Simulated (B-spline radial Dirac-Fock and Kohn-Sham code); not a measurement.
**Scattering functions of Dy⁺**

System: the Dy⁺ ion, configuration [Xe] 4f9 6s2 (an excited configuration).

Input of the calculation (task.json; shells as n, l, electrons):

```json
{"items": [{
  "Z": 66,
  "q": 1,
  "cfg": [[1, 0, 2], [2, 0, 2], [2, 1, 6], [3, 0, 2], [3, 1, 6], [3, 2, 10], [4, 0, 2], [4, 1, 6], [4, 2, 10], [4, 3, 9], [5, 0, 2], [5, 1, 6], [6, 0, 2]],
  "A": 164,
  "rrms": 5.2218,
  "do": ["scatter"],
  "s": [0.0, 0.05, 0.1, 0.15, 0.2, 0.25, 0.3, 0.35, 0.4, 0.45, 0.5, 0.6, 0.7, 0.8, 0.9, 1.0, 1.1, 1.2, 1.4, 1.6, 1.8, 2.0, 2.5, 3.0, 3.5, 4.0, 5.0, 6.0],
  "pz": [0, 0.1, 0.2, 0.3, 0.4, 0.5, 0.6, 0.8, 1.0, 1.2, 1.4, 1.6, 1.8, 2.0, 2.5, 3.0, 4.0, 5.0, 7.0, 10.0, 15.0, 20.0, 30.0, 40.0, 60.0, 100.0],
  "hv_scatter": [1000, 5000, 17479.3, 20000, 100000, 200000, 500000, 1000000]
}]}
```

Run with: `python xray_run.py task.json out`

Calculated with a radial finite-basis atomic code, using configuration-average Dirac-Fock orbitals. f₀ is the Fourier transform of the spherical electron density, S the Waller-Hartree incoherent function, and s = sin θ/λ. The electron scattering factor follows from the Mott-Bethe formula f_e = 0.023934 Å⁻¹·(Z − f₀)/s².

```csv
s (Å⁻¹),f₀,S,f_e (Å)
0,65.000,0.000,–
0.05,63.891,1.475,20.186
0.1,61.209,4.167,11.467
0.15,57.979,6.727,8.532
0.2,54.661,9.228,6.785
0.25,51.340,11.613,5.614
0.3,48.081,13.857,4.765
0.35,44.979,15.989,4.107
0.4,42.101,17.997,3.575
0.45,39.473,19.850,3.135
0.5,37.084,21.540,2.768
0.6,32.916,24.524,2.200
0.7,29.390,27.168,1.788
0.8,26.388,29.594,1.481
0.9,23.855,31.843,1.245
1,21.755,33.941,1.059
1.1,20.038,35.907,0.909
1.2,18.640,37.748,0.787
1.4,16.525,41.025,0.604
1.6,14.913,43.736,0.478
1.8,13.494,45.935,0.388
2,12.146,47.738,0.322
2.5,9.124,51.164,0.218
3,6.982,53.688,0.157
3.5,5.722,55.646,0.118
4,4.996,57.200,0.091
5,4.060,59.472,0.059
6,3.237,60.986,0.042
```

f₀ starts at the number of electrons, 65, and has fallen to half at s ≈ 0.61 Å⁻¹. The sum of ⟨r²⟩ over the electrons is 63.96 bohr². For an ion f_e diverges as s goes to zero, because of the net charge.
